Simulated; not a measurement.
A set of 12 reactions (substitution), with CCSD(T)/CBS values in kJ/mol:

```tsv
reaction	ΔE
`CCCCCCCS` + `CCS` → `CCSCS` + `CCCCCC`	11.1
`CC(Cl)CCCl` + `[OH][AlH2]` → `[AlH2][O]CCCl` + `CCCl`	61.7
`N=CC(F)([SiH3])S` + `CC(O)F` → `CC(F)OC=N` + `FC([SiH3])S`	2.7
`CC1BO1` + H–F → `FC1BO1` + CH₄	33.7
`CC[O][SbH][SiH3]` + `[OH][In]([OH])[SH]` → `C[O][In]([OH])[SH]` + `C[O][SbH][SiH3]`	79.4
`[SiH3]C#[C][GeH3]` + NH₃ → `NC#C[SiH3]` + GeH₄	73.7
`CN(C)[SiH]([SiH3])Cl` + `F[SiH2]N[SiH3]` → `CN([SiH3])[SiH2]F` + `CN[SiH]([SiH3])Cl`	15.9
`CC(O)N[SiH3]` + `C#CO` → `C#COC(C)O` + `N[SiH3]`	-6.5
`CN/C=C/C=O` + `N=C[SiH3]` → `O=C/N=C\[SiH3]` + `C=CNC`	22.9
`N=C[Si](N)(O)S` + CH₃OH → `COC=N` + `N[SiH](O)S`	-1.3
`C=CN[SiH3]` + `OB(O)O` → `C=COB(O)O` + `N[SiH3]`	28.2
`C/N=C(/C)Cl` + `N=CCO` → `COCC=N` + `CC(=N)Cl`	41.6
```

Isolated molecules relaxed with PBE0-D4/def2-TZVP; ΔE leaves out vibrations. CCSD(T)/CBS adds triple-zeta CCSD(T) − MP2 to the extrapolated MP2 energy (def2 sets, frozen cores). This one scheme is used for every species. Double bonds are as drawn, so ΔE can hold a change between cis and trans. Functionals use def2-TZVPP. B3LYP here is the variant with VWN-RPA as its local correlation; programs differ in this. def2 core potentials past Kr. For Ge, In, Sb outer-core shells are correlated without core-valence functions, which leaves a few kJ/mol of doubt a bond. Scalar relativity is left out up to krypton. Each species was taken in one conformer, which may not be the lowest.

Give the mean, mean absolute and largest difference (level minus CCSD(T)/CBS, kJ/mol) for: r2SCAN-D4, PBE0-D4, B3LYP-D4, ωB97M-V, B2PLYP, PBE, r2SCAN, PBE0, B3LYP, HF/def2-TZVPP, MP2/def2-TZVPP, CCSD/def2-TZVPP, MP2/def2-QZVPP, SCS-MP2/def2-QZVPP. (Estimate.)

Computed: 
```json
{"level": "r2SCAN-D4", "mean": "-5.6", "mean absolute": "7.6", "largest": "-23.0"}
{"level": "PBE0-D4", "mean": "-3.7", "mean absolute": "6.4", "largest": "-25.6"}
{"level": "B3LYP-D4", "mean": "-6.2", "mean absolute": "7.0", "largest": "-21.0"}
{"level": "ωB97M-V", "mean": "-4.4", "mean absolute": "4.5", "largest": "-15.1"}
{"level": "B2PLYP", "mean": "-5.0", "mean absolute": "6.0", "largest": "-12.8"}
{"level": "PBE", "mean": "-6.5", "mean absolute": "9.5", "largest": "-30.2"}
{"level": "r2SCAN", "mean": "-6.1", "mean absolute": "8.1", "largest": "-23.5"}
{"level": "PBE0", "mean": "-5.0", "mean absolute": "7.8", "largest": "-27.2"}
{"level": "B3LYP", "mean": "-8.5", "mean absolute": "10.1", "largest": "-23.9"}
{"level": "HF/def2-TZVPP", "mean": "-10.6", "mean absolute": "12.4", "largest": "-25.4"}
{"level": "MP2/def2-TZVPP", "mean": "2.2", "mean absolute": "3.1", "largest": "6.3"}
{"level": "CCSD/def2-TZVPP", "mean": "-2.0", "mean absolute": "2.9", "largest": "-5.6"}
{"level": "MP2/def2-QZVPP", "mean": "2.9", "mean absolute": "3.8", "largest": "7.6"}
{"level": "SCS-MP2/def2-QZVPP", "mean": "-0.2", "mean absolute": "1.5", "largest": "-3.8"}
```

The largest T1 diagnostic in the set is 0.017, for `O=C/N=C\[SiH3]` (customary mark 0.02).

CCSD(T)/CBS is a level of theory with its own doubt, and the functionals carry their triple-zeta basis error, so these figures describe this set and don't rank the functionals.

Wall-clock times of runs on species here (2 to 24 atoms): PBE0-D4/def2-TZVPP single point (47 runs), 0.15 to 10 s each on 2 to 8 threads, plus one NVIDIA H100 GPU for 6 of the runs; r2SCAN-D4/def2-TZVPP single point (47 runs), 0.5 to 15 s each on 2 to 8 threads, plus one NVIDIA H100 GPU for 6 of the runs; wB97M-V/def2-TZVPP single point (47 runs), 0.55 to 25 s each on 2 to 8 threads, plus one NVIDIA H100 GPU for 6 of the runs; MP2/def2-QZVPP single point (36 runs), 4.8 to 73 s each on 2 to 8 threads, plus one NVIDIA H100 GPU for 7 of the runs; CCSD(T)/def2-QZVPP single point (11 runs), 0.75 to 87 s each on 2 to 4 threads, plus one NVIDIA H100 GPU for 3 of the runs; PBE0-D4/def2-TZVP vibrational analysis (35 runs), 1.2 s to 9.1 min each on 2 to 8 threads, plus one NVIDIA H100 GPU for 3 of the runs. They ran on various AMD EPYC, Arm Neoverse and Intel Xeon processors (where recorded). Some hosts and some GPUs were shared, and the program was a development build.
